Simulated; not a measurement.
A first, cheap relaxation of CH8AlNSSi.

```yaml
crystal:
  periodic: [false, false, false]
  atoms:
    - {symbol: C, position_ang: [-1.537900, 0.758300, 0.769600]}
    - {symbol: N, position_ang: [-0.216600, 1.146000, 0.398100]}
    - {symbol: Si, position_ang: [0.370100, 0.000700, -0.854100]}
    - {symbol: Al, position_ang: [0.936700, -2.085000, 0.147400]}
    - {symbol: S, position_ang: [2.215900, 0.768200, -1.708800]}
    - {symbol: H, position_ang: [-1.962100, 1.547400, 1.505700]}
    - {symbol: H, position_ang: [-1.599100, -0.205300, 1.221900]}
    - {symbol: H, position_ang: [-2.216200, 0.858800, -0.137800]}
    - {symbol: H, position_ang: [-0.228500, 2.110100, -0.007600]}
    - {symbol: H, position_ang: [-0.593600, -0.167000, -1.883700]}
    - {symbol: H, position_ang: [2.335300, -2.686400, 0.131700]}
    - {symbol: H, position_ang: [-0.289300, -2.901400, 0.886500]}
    - {symbol: H, position_ang: [2.805700, 0.820900, -0.454100]}
basis:
  gaussian: {orbitals: def2-SVP}
hamiltonian: {xc: pbe, dispersion: d4}
relax: {f_tol: 0.03, max_steps: 200}
```

```sh
$ dft run in.yaml --threads 4 --pin off --events-out ev --progress --plain --max-ram 10444MiB
```

Output, abridged:

```
Functional definition: PBE
mean field -27941.28818023 eV, -1026.8234013379 hartree, gradient 3.7e-5 eV, S^2 0.000000; 0 other end points of the search recorded, 0 dependent functions left out
relax step   1: F+E_penalty+E_count = -27941.62227646 eV  Δ(F+E_penalty+E_count) = +0.000e0 eV  max|allowed force component| = 3.287e0 eV/Å  Δτ_max = 0.0000 Å  (29 SCF iters, accepted)
mean field -27941.73784928 eV, -1026.8399263708 hartree, gradient 2.6e-5 eV, S^2 0.000000; 0 other end points of the search recorded, 0 dependent functions left out
relax step   2: F+E_penalty+E_count = -27942.06336344 eV  Δ(F+E_penalty+E_count) = -4.411e-1 eV  max|allowed force component| = 1.074e0 eV/Å  Δτ_max = 0.1948 Å  (29 SCF iters, accepted)
mean field -27941.79640851 eV, -1026.8420783828 hartree, gradient 2.7e-5 eV, S^2 0.000000; 0 other end points of the search recorded, 0 dependent functions left out
relax step   3: F+E_penalty+E_count = -27942.11856662 eV  Δ(F+E_penalty+E_count) = -5.520e-2 eV  max|allowed force component| = 4.170e-1 eV/Å  Δτ_max = 0.1853 Å  (29 SCF iters, accepted)
mean field -27941.81514140 eV, -1026.8427668038 hartree, gradient 1.8e-5 eV, S^2 0.000000; 0 other end points of the search recorded, 0 dependent functions left out
relax step   4: F+E_penalty+E_count = -27942.13492880 eV  Δ(F+E_penalty+E_count) = -1.636e-2 eV  max|allowed force component| = 4.544e-1 eV/Å  Δτ_max = 0.2000 Å  (35 SCF iters, accepted)
mean field -27941.84835707 eV, -1026.8439874574 hartree, gradient 9.2e-6 eV, S^2 0.000000; 0 other end points of the search recorded, 0 dependent functions left out
relax step   5: F+E_penalty+E_count = -27942.17217581 eV  Δ(F+E_penalty+E_count) = -3.725e-2 eV  max|allowed force component| = 2.665e-1 eV/Å  Δτ_max = 0.1999 Å  (29 SCF iters, accepted)
mean field -27941.85952275 eV, -1026.8443977884 hartree, gradient 1.8e-5 eV, S^2 0.000000; 0 other end points of the search recorded, 0 dependent functions left out
relax step   6: F+E_penalty+E_count = -27942.18282976 eV  Δ(F+E_penalty+E_count) = -1.065e-2 eV  max|allowed force component| = 1.029e-1 eV/Å  Δτ_max = 0.0652 Å  (30 SCF iters, accepted)
mean field -27941.86322215 eV, -1026.8445337389 hartree, gradient 1.8e-5 eV, S^2 0.000000; 0 other end points of the search recorded, 0 dependent functions left out
relax step   7: F+E_penalty+E_count = -27942.18757046 eV  Δ(F+E_penalty+E_count) = -4.741e-3 eV  max|allowed force component| = 9.065e-2 eV/Å  Δτ_max = 0.1052 Å  (28 SCF iters, accepted)
mean field -27941.86505710 eV, -1026.8446011722 hartree, gradient 1.7e-5 eV, S^2 0.000000; 0 other end points of the search recorded, 0 dependent functions left out
relax step   8: F+E_penalty+E_count = -27942.18970642 eV  Δ(F+E_penalty+E_count) = -2.136e-3 eV  max|allowed force component| = 8.867e-2 eV/Å  Δτ_max = 0.0559 Å  (30 SCF iters, accepted)
mean field -27941.86617964 eV, -1026.8446424245 hartree, gradient 1.7e-5 eV, S^2 0.000000; 0 other end points of the search recorded, 0 dependent functions left out
relax step   9: F+E_penalty+E_count = -27942.19085999 eV  Δ(F+E_penalty+E_count) = -1.154e-3 eV  max|allowed force component| = 8.479e-2 eV/Å  Δτ_max = 0.0332 Å  (30 SCF iters, accepted)
mean field -27941.86689347 eV, -1026.8446686574 hartree, gradient 1.7e-5 eV, S^2 0.000000; 0 other end points of the search recorded, 0 dependent functions left out
relax step  10: F+E_penalty+E_count = -27942.19170394 eV  Δ(F+E_penalty+E_count) = -8.439e-4 eV  max|allowed force component| = 5.745e-2 eV/Å  Δτ_max = 0.0259 Å  (31 SCF iters, accepted)
mean field -27941.86742127 eV, -1026.8446880538 hartree, gradient 1.7e-5 eV, S^2 0.000000; 0 other end points of the search recorded, 0 dependent functions left out
relax step  11: F+E_penalty+E_count = -27942.19230208 eV  Δ(F+E_penalty+E_count) = -5.981e-4 eV  max|allowed force component| = 4.277e-2 eV/Å  Δτ_max = 0.0336 Å  (31 SCF iters, accepted)
mean field -27941.86790560 eV, -1026.8447058523 hartree, gradient 1.7e-5 eV, S^2 0.000000; 0 other end points of the search recorded, 0 dependent functions left out
relax step  12: F+E_penalty+E_count = -27942.19267240 eV  Δ(F+E_penalty+E_count) = -3.703e-4 eV  max|allowed force component| = 4.515e-2 eV/Å  Δτ_max = 0.0366 Å  (30 SCF iters, accepted)
mean field -27941.86814546 eV, -1026.8447146672 hartree, gradient 1.7e-5 eV, S^2 0.000000; 0 other end points of the search recorded, 0 dependent functions left out
relax step  13: F+E_penalty+E_count = -27942.19277872 eV  Δ(F+E_penalty+E_count) = -1.063e-4 eV  max|allowed force component| = 4.141e-2 eV/Å  Δτ_max = 0.0330 Å  (30 SCF iters, accepted)
mean field -27941.86849945 eV, -1026.8447276761 hartree, gradient 1.7e-5 eV, S^2 0.000000; 0 other end points of the search recorded, 0 dependent functions left out
relax step  14: F+E_penalty+E_count = -27942.19301758 eV  Δ(F+E_penalty+E_count) = -2.389e-4 eV  max|allowed force component| = 3.159e-2 eV/Å  Δτ_max = 0.0123 Å  (31 SCF iters, accepted)
mean field -27941.86886376 eV, -1026.8447410642 hartree, gradient 1.7e-5 eV, S^2 0.000000; 0 other end points of the search recorded, 0 dependent functions left out
relax step  15: F+E_penalty+E_count = -27942.19327267 eV  Δ(F+E_penalty+E_count) = -2.551e-4 eV  max|allowed force component| = 1.917e-2 eV/Å  Δτ_max = 0.0240 Å  (31 SCF iters, accepted)
mean field -27941.86923221 eV, -1026.8447546043 hartree, gradient 1.7e-5 eV, S^2 0.000000; 0 other end points of the search recorded, 0 dependent functions left out
relax step  16: F+E_penalty+E_count = -27942.19347519 eV  Δ(F+E_penalty+E_count) = -2.025e-4 eV  max|allowed force component| = 4.064e-2 eV/Å  Δτ_max = 0.0384 Å  (30 SCF iters, accepted)
mean field -27941.86940845 eV, -1026.8447610811 hartree, gradient 1.7e-5 eV, S^2 0.000000; 0 other end points of the search recorded, 0 dependent functions left out
relax step  17: F+E_penalty+E_count = -27942.19362048 eV  Δ(F+E_penalty+E_count) = -1.453e-4 eV  max|allowed force component| = 4.561e-2 eV/Å  Δτ_max = 0.0244 Å  (31 SCF iters, accepted)
[...]
relax step  29: F+E_penalty+E_count = -27942.23924980 eV  Δ(F+E_penalty+E_count) = -1.020e-2 eV  max|allowed force component| = 2.829e-1 eV/Å  Δτ_max = 0.1959 Å  (28 SCF iters, accepted)
mean field -27941.93173220 eV, -1026.8470514367 hartree, gradient 2.2e-5 eV, S^2 0.000000; 0 other end points of the search recorded, 0 dependent functions left out
relax step  30: F+E_penalty+E_count = -27942.25836228 eV  Δ(F+E_penalty+E_count) = -1.911e-2 eV  max|allowed force component| = 3.082e-1 eV/Å  Δτ_max = 0.1932 Å  (29 SCF iters, accepted)
mean field -27941.95620820 eV, -1026.8479509133 hartree, gradient 2.2e-5 eV, S^2 0.000000; 0 other end points of the search recorded, 0 dependent functions left out
relax step  31: F+E_penalty+E_count = -27942.28346924 eV  Δ(F+E_penalty+E_count) = -2.511e-2 eV  max|allowed force component| = 2.614e-1 eV/Å  Δτ_max = 0.1950 Å  (29 SCF iters, accepted)
mean field -27941.97918127 eV, -1026.8487951578 hartree, gradient 2.2e-5 eV, S^2 0.000000; 0 other end points of the search recorded, 0 dependent functions left out
relax step  32: F+E_penalty+E_count = -27942.30792205 eV  Δ(F+E_penalty+E_count) = -2.445e-2 eV  max|allowed force component| = 2.347e-1 eV/Å  Δτ_max = 0.1989 Å  (28 SCF iters, accepted)
mean field -27942.02978133 eV, -1026.8506546758 hartree, gradient 1.0e-5 eV, S^2 0.000000; 0 other end points of the search recorded, 0 dependent functions left out
relax step  33: F+E_penalty+E_count = -27942.35914744 eV  Δ(F+E_penalty+E_count) = -5.123e-2 eV  max|allowed force component| = 2.692e-1 eV/Å  Δτ_max = 0.1953 Å  (28 SCF iters, accepted)
mean field -27942.09524561 eV, -1026.8530604438 hartree, gradient 2.5e-5 eV, S^2 0.000000; 0 other end points of the search recorded, 0 dependent functions left out
relax step  34: F+E_penalty+E_count = -27942.42592317 eV  Δ(F+E_penalty+E_count) = -6.678e-2 eV  max|allowed force component| = 3.525e-1 eV/Å  Δτ_max = 0.1951 Å  (29 SCF iters, accepted)
mean field -27942.18924955 eV, -1026.8565150249 hartree, gradient 2.3e-5 eV, S^2 0.000000; 0 other end points of the search recorded, 0 dependent functions left out
relax step  35: F+E_penalty+E_count = -27942.52225397 eV  Δ(F+E_penalty+E_count) = -9.633e-2 eV  max|allowed force component| = 3.837e-1 eV/Å  Δτ_max = 0.1938 Å  (28 SCF iters, accepted)
mean field -27942.27149272 eV, -1026.8595374055 hartree, gradient 1.8e-5 eV, S^2 0.000000; 0 other end points of the search recorded, 0 dependent functions left out
relax step  36: F+E_penalty+E_count = -27942.60558981 eV  Δ(F+E_penalty+E_count) = -8.334e-2 eV  max|allowed force component| = 5.349e-1 eV/Å  Δτ_max = 0.1998 Å  (27 SCF iters, accepted)
mean field -27942.30219754 eV, -1026.8606657871 hartree, gradient 2.1e-5 eV, S^2 0.000000; 0 other end points of the search recorded, 0 dependent functions left out
relax step  37: F+E_penalty+E_count = -27942.63819548 eV  Δ(F+E_penalty+E_count) = -3.261e-2 eV  max|allowed force component| = 7.019e-1 eV/Å  Δτ_max = 0.1940 Å  (35 SCF iters, accepted)
mean field -27942.34592189 eV, -1026.8622726270 hartree, gradient 2.3e-5 eV, S^2 0.000000; 0 other end points of the search recorded, 0 dependent functions left out
relax step  38: F+E_penalty+E_count = -27942.68561926 eV  Δ(F+E_penalty+E_count) = -4.742e-2 eV  max|allowed force component| = 5.536e-1 eV/Å  Δτ_max = 0.1559 Å  (29 SCF iters, accepted)
mean field -27942.37790393 eV, -1026.8634479454 hartree, gradient 2.3e-5 eV, S^2 0.000000; 0 other end points of the search recorded, 0 dependent functions left out
relax step  39: F+E_penalty+E_count = -27942.71622595 eV  Δ(F+E_penalty+E_count) = -3.061e-2 eV  max|allowed force component| = 2.865e-1 eV/Å  Δτ_max = 0.0635 Å  (30 SCF iters, accepted)
mean field -27942.38642482 eV, -1026.8637610825 hartree, gradient 2.2e-5 eV, S^2 0.000000; 0 other end points of the search recorded, 0 dependent functions left out
relax step  40: F+E_penalty+E_count = -27942.72429455 eV  Δ(F+E_penalty+E_count) = -8.069e-3 eV  max|allowed force component| = 2.064e-1 eV/Å  Δτ_max = 0.0758 Å  (30 SCF iters, accepted)
mean field -27942.39117124 eV, -1026.8639355099 hartree, gradient 2.1e-5 eV, S^2 0.000000; 0 other end points of the search recorded, 0 dependent functions left out
relax step  41: F+E_penalty+E_count = -27942.73104490 eV  Δ(F+E_penalty+E_count) = -6.750e-3 eV  max|allowed force component| = 8.404e-2 eV/Å  Δτ_max = 0.0623 Å  (30 SCF iters, accepted)
mean field -27942.39261557 eV, -1026.8639885883 hartree, gradient 2.1e-5 eV, S^2 0.000000; 0 other end points of the search recorded, 0 dependent functions left out
relax step  42: F+E_penalty+E_count = -27942.73369152 eV  Δ(F+E_penalty+E_count) = -2.647e-3 eV  max|allowed force component| = 6.203e-2 eV/Å  Δτ_max = 0.0582 Å  (31 SCF iters, accepted)
mean field -27942.39318548 eV, -1026.8640095321 hartree, gradient 2.0e-5 eV, S^2 0.000000; 0 other end points of the search recorded, 0 dependent functions left out
relax step  43: F+E_penalty+E_count = -27942.73487629 eV  Δ(F+E_penalty+E_count) = -1.185e-3 eV  max|allowed force component| = 5.656e-2 eV/Å  Δτ_max = 0.0439 Å  (31 SCF iters, accepted)
mean field -27942.39386487 eV, -1026.8640344992 hartree, gradient 2.1e-5 eV, S^2 0.000000; 0 other end points of the search recorded, 0 dependent functions left out
relax step  44: F+E_penalty+E_count = -27942.73557058 eV  Δ(F+E_penalty+E_count) = -6.943e-4 eV  max|allowed force component| = 4.329e-2 eV/Å  Δτ_max = 0.0293 Å  (31 SCF iters, accepted)
mean field -27942.39445190 eV, -1026.8640560722 hartree, gradient 2.1e-5 eV, S^2 0.000000; 0 other end points of the search recorded, 0 dependent functions left out
relax step  45: F+E_penalty+E_count = -27942.73598920 eV  Δ(F+E_penalty+E_count) = -4.186e-4 eV  max|allowed force component| = 1.735e-2 eV/Å  Δτ_max = 0.0222 Å  (31 SCF iters, accepted)
mean field -27942.39445190 eV, -1026.8640560722 hartree, gradient 2.4e-5 eV, S^2 0.000000; 1 other end points of the search recorded, 0 dependent functions left out
Total energy: -27942.73603404 eV, -1026.8766089843 hartree
Atom 0 at    -1.229824     1.103820     1.094473 Å, force     0.004625     0.006030     0.009002 eV/Å
Atom 1 at    -0.998436     1.024446    -0.338681 Å, force    -0.010032     0.017355     0.014087 eV/Å
Atom 2 at    -0.256963    -0.292587    -1.172463 Å, force     0.000307    -0.004763    -0.012138 eV/Å
Atom 3 at     1.037783    -2.075754    -0.139826 Å, force     0.002111     0.003235     0.001505 eV/Å
Atom 4 at     2.284483    -0.183631    -1.021428 Å, force    -0.000967     0.010555     0.010369 eV/Å
Atom 5 at    -0.553422     1.828934     1.603036 Å, force    -0.005636    -0.010498    -0.006513 eV/Å
Atom 6 at    -1.051806     0.110245     1.555020 Å, force    -0.002385     0.000380    -0.005431 eV/Å
Atom 7 at    -2.276512     1.397877     1.330368 Å, force     0.009875    -0.001042    -0.014357 eV/Å
Atom 8 at    -1.156673     1.902906    -0.840514 Å, force    -0.001046     0.000002     0.000060 eV/Å
Atom 9 at    -0.357953     0.066657    -2.635031 Å, force    -0.000754    -0.006891     0.015739 eV/Å
Atom 10 at     1.053151    -2.040890     1.462149 Å, force     0.001355    -0.001074     0.002224 eV/Å
Atom 11 at     1.292956    -3.364178    -1.047610 Å, force     0.000951    -0.003346    -0.004167 eV/Å
Atom 12 at     2.233615     0.487455     0.165307 Å, force     0.001595    -0.009940    -0.010379 eV/Å
Dipole moment:    -0.395187     0.631608     0.168494 e Å
```

It took 80 s on 4 threads of an Arm Neoverse V1 on a shared host, with 0.19 GiB of host memory at the peak.
